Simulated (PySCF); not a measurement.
All of these have the formula CH8F2Si3. Level of theory: PySCF 2.14.0, density-fitted response routines, TDDFT PBE0/def2-SVPD, vertical, gas phase, core orbitals frozen in the response. Geometries: GFN2-xTB; one conformer of each isolated species. Triplets are in the Tamm–Dancoff approximation. 'Strongest' means the level of largest summed f among the lowest 8 singlets; it needn't be the same kind of state in each.

**Question.** Rank by computed HOMO–LUMO gap, lowest first.
A. `F[C@H]([Si@@H](F)[SiH3])[SiH3]`
B. `FC(F)[SiH]([SiH3])[SiH3]`
C. `F[C@@H]([SiH3])[Si@H](F)[SiH3]`
D. `F[SiH2]C[SiH2][SiH2]F`
E. `F[SiH](C[SiH2][SiH3])F`
F. `C[Si@](F)([SiH3])[SiH2]F`

**Answer.** F (6.66 eV), C (7.15 eV), A (7.30 eV), B (7.55 eV), D (7.74 eV), E (8.35 eV).

```json
{"SMILES": "C[Si@](F)([SiH3])[SiH2]F", "gap (eV)": "6.66", "first f ≥ 0.01 (nm)": "227", "T1 (eV)": "4.63", "strongest (eV)": "6.42", "f (strongest)": "0.10", "f (S1)": "0.095", "S1 mainly": "H→L (95%)"}
{"SMILES": "F[C@@H]([SiH3])[Si@H](F)[SiH3]", "gap (eV)": "7.15", "first f ≥ 0.01 (nm)": "213", "T1 (eV)": "5.26", "strongest (eV)": "7.65", "f (strongest)": "0.15", "f (S1)": "0.053", "S1 mainly": "H→L (97%)"}
{"SMILES": "F[C@@H]([SiH3])[Si@@H](F)[SiH3]", "gap (eV)": "7.30", "first f ≥ 0.01 (nm)": "209", "T1 (eV)": "5.41", "strongest (eV)": "6.74", "f (strongest)": "0.05", "f (S1)": "0.035", "S1 mainly": "H→L (98%)"}
{"SMILES": "FC(F)[SiH]([SiH3])[SiH3]", "gap (eV)": "7.55", "first f ≥ 0.01 (nm)": "185", "T1 (eV)": "5.68", "strongest (eV)": "6.91", "f (strongest)": "0.16", "f (S1)": "0.004", "S1 mainly": "H→L (91%)"}
{"SMILES": "F[SiH2]C[SiH2][SiH2]F", "gap (eV)": "7.74", "first f ≥ 0.01 (nm)": "193", "T1 (eV)": "5.59", "strongest (eV)": "7.20", "f (strongest)": "0.05", "f (S1)": "0.026", "S1 mainly": "H→L (96%)"}
{"SMILES": "F[SiH](F)C[SiH2][SiH3]", "gap (eV)": "8.35", "first f ≥ 0.01 (nm)": "173", "T1 (eV)": "6.26", "strongest (eV)": "8.08", "f (strongest)": "0.16", "f (S1)": "0.022", "S1 mainly": "H→L (91%)"}
```

H and L stand for HOMO and LUMO.

- `C[Si@](F)([SiH3])[SiH2]F`: Löwdin shares by element: HOMO silicon 64%, fluorine 9% or more (atoms not listed hold the other 27%); LUMO silicon 69%, hydrogen 6% or more (atoms not listed hold the other 25%).
- `F[C@@H]([SiH3])[Si@H](F)[SiH3]`: Löwdin shares by element: HOMO silicon 30% or more, carbon 26%, fluorine 15% or more (atoms not listed hold the other 29%); LUMO silicon 51% or more, carbon 10%, hydrogen 7% or more (atoms not listed hold the other 32%).
- `F[C@@H]([SiH3])[Si@@H](F)[SiH3]`: Löwdin shares by element: HOMO carbon 31%, silicon 27% or more, fluorine 20% or more (atoms not listed hold the other 22%); LUMO silicon 51% or more, carbon 9%, hydrogen 7% or more (atoms not listed hold the other 32%).
- `FC(F)[SiH]([SiH3])[SiH3]`: Löwdin shares by element: HOMO fluorine 27%, carbon 25%, silicon 20% or more (atoms not listed hold the other 28%); LUMO silicon 70%, hydrogen 9% or more (atoms not listed hold the other 21%).
- `F[SiH2]C[SiH2][SiH2]F`: Löwdin shares by element: HOMO silicon 57% or more, fluorine 11% or more, hydrogen 8% or more (atoms not listed hold the other 24%); LUMO silicon 57% or more, hydrogen 8% or more, fluorine 7% or more (atoms not listed hold the other 29%).
- `F[SiH](F)C[SiH2][SiH3]`: Löwdin shares by element: HOMO silicon 65% or more, carbon 9%, hydrogen 6% or more (atoms not listed hold the other 21%); LUMO silicon 49% or more, carbon 10%, hydrogen 7% or more (atoms not listed hold the other 34%).

Timing: 6 timed runs behind this (TDDFT PBE0/def2-SVPD; inputs of 14 atoms) took 21 to 68 s of wall time each (median 37 s), on one thread of various Arm Neoverse and Intel Xeon processors. The hosts were shared with other jobs.
